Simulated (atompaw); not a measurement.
## How hard is this neptunium PAW (atompaw) potential?

atompaw 4.2.0.5 input, output lines left out:

```
Np 93
GGA-PBE scalarrelativistic loggrid 2001 logderivrange -6 5 276
7 7 6 5 0 0
7 0 1.5
7 1 0.5
6 2 1
5 3 4
0 0 0
c
c
c
c
c
v
v
c
c
c
c
v
v
c
c
c
v
c
v
3
3.00 2.15 2.90 1.80
n
n
y
0.3
n
y
4.3
n
custom rrkj gramschmidtortho sinc
4 0 troulliermartins
2.30
2.30
2.10
3.00
3.00
3.00
3.00
3.00
```

The pseudo-atom Hamiltonian at the reference potential is diagonalised in spherical Bessel functions j_l(qr) that vanish at 20 bohr, with q² up to the cutoff. All-electron valence levels (Ry): 6s -3.7267, 7s -0.3503, 6p -1.8180, 7p -0.1092, 6d -0.2085, 5f -0.3678.

Question: How do the lowest levels (Ry) of each channel move with the cutoff, and are there ghosts?

Answer:

```csv
cutoff (Ry),s #1,s #2,s #3,p #1,p #2,p #3,d #1,f #1,f #2,Σ f·Δε (mRy)
8,-3.7170,-0.3350,-0.0193,-1.7658,-0.0855,0.0395,-0.2040,-0.2254,0.0771,941.3
10,-3.7252,-0.3424,-0.0204,-1.7877,-0.0955,0.0352,-0.2079,-0.3245,0.0771,377.4
15,-3.7263,-0.3490,-0.0215,-1.8162,-0.1089,0.0303,-0.2084,-0.3676,0.0769,14.9
18,-3.7266,-0.3502,-0.0217,-1.8176,-0.1089,0.0303,-0.2084,-0.3676,0.0769,4.3
21,-3.7267,-0.3503,-0.0217,-1.8178,-0.1090,0.0303,-0.2085,-0.3677,0.0768,1.9
25,-3.7267,-0.3503,-0.0217,-1.8178,-0.1091,0.0302,-0.2085,-0.3678,0.0768,1.3
35,-3.7267,-0.3503,-0.0217,-1.8179,-0.1092,0.0302,-0.2085,-0.3678,0.0768,0.3
40,-3.7267,-0.3503,-0.0217,-1.8180,-0.1092,0.0302,-0.2085,-0.3678,0.0768,0.3
400,-3.7267,-0.3503,-0.0218,-1.8180,-0.1092,0.0302,-0.2085,-0.3678,0.0768,0.0
```

Result: no extra level below or beside the all-electron valence levels (s, p, d, f tested); 10 mRy is reached at 18 Ry and 1 mRy at 30 Ry.

The atompaw run behind this took 10 s on one thread (processor not recorded).
